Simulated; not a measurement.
Reactions of CH₆InN, SMILES `N[CH2][InH2]`.

Isolated molecules relaxed with PBE0-D4/def2-TZVP; ΔE leaves out vibrations. CCSD(T)/CBS is the MP2 limit (def2-TZVPP, def2-QZVPP) plus CCSD(T) − MP2 in def2-TZVPP, frozen cores. This one scheme is used for every species. DFT in def2-TZVPP. B3LYP here is the variant with VWN-RPA as its local correlation; programs differ in this. Elements past krypton have def2 core potentials. For As, In, Sn outer-core shells are correlated without core-valence functions, which leaves a few kJ/mol of doubt a bond. Scalar relativity is left out up to krypton. One conformer a species, not always the lowest. Close contacts that the SMILES don't draw, and that count in the energies: In···O 2.48 Å in `OC[CH2][InH2]`.

| reaction | CCSD(T)/CBS(def2) (kJ/mol) |
| --- | --- |
| `N[CH2][InH2]` + `CCO` → `CC[O][InH2]` + CH₃NH₂ | ? |
| `N[CH2][InH2]` + `C=COC(C)C` → `CC(C)[O][InH2]` + `C=CCN` | -95 |
| `N[CH2][InH2]` + `[AsH3]` → `[AsH2][InH2]` + CH₃NH₂ | -111 |
| `N[CH2][InH2]` + `[NH2][SnH3]` → `N[CH2][SnH2][NH2]` + `[InH3]` | ? |
| `N[CH2][InH2]` + `[NH2][SnH2][F]` → `N[CH2][InH][NH2]` + `[F][SnH3]` | -11 |
| `N[CH2][InH2]` + `CCc1ccccc1` → `C[CH2][InH2]` + `NCc1ccccc1` | -7 |
| `N[CH2][InH2]` + CH₃OH → `OC[CH2][InH2]` + NH₃ | ? |
| `N[CH2][InH2]` + `OC=S` → `NCC(O)=S` + `[InH3]` | -40 |
| `N[CH2][InH2]` + `C=CCC1BC1` → `C=C[CH2][InH2]` + `NCC1BC1` | -37 |
| `N[CH2][InH2]` + `[SiH3]OC([SiH3])S` → `[SiH3]O[CH]([SiH3])[InH2]` + `NCS` | -9 |

(1) Fill in the missing values. (Estimate.)

Largest T1 diagnostic: 0.018, for `OC=S`.

Results:

(1) Computed: `N[CH2][InH2]` + `CCO` → `CC[O][InH2]` + CH₃NH₂: -72.8 kJ/mol; `N[CH2][InH2]` + `[NH2][SnH3]` → `N[CH2][SnH2][NH2]` + `[InH3]`: -8.5 kJ/mol; `N[CH2][InH2]` + CH₃OH → `OC[CH2][InH2]` + NH₃: -93.3 kJ/mol.

Wall-clock times of runs on species here (4 to 18 atoms): PBE0-D4/def2-TZVPP single point (29 runs), 0.35 to 5 s each on 2 to 4 threads, plus one NVIDIA H100 GPU for 5 of the runs; PBE0-D4/def2-TZVP vibrational analysis (21 runs), 4.7 s to 5.3 min each on 2 to 4 threads, plus one NVIDIA H100 GPU for 3 of the runs. They ran on various AMD EPYC, Arm Neoverse and Intel Xeon processors (where recorded). Some hosts and some GPUs were shared, and the program was a development build.
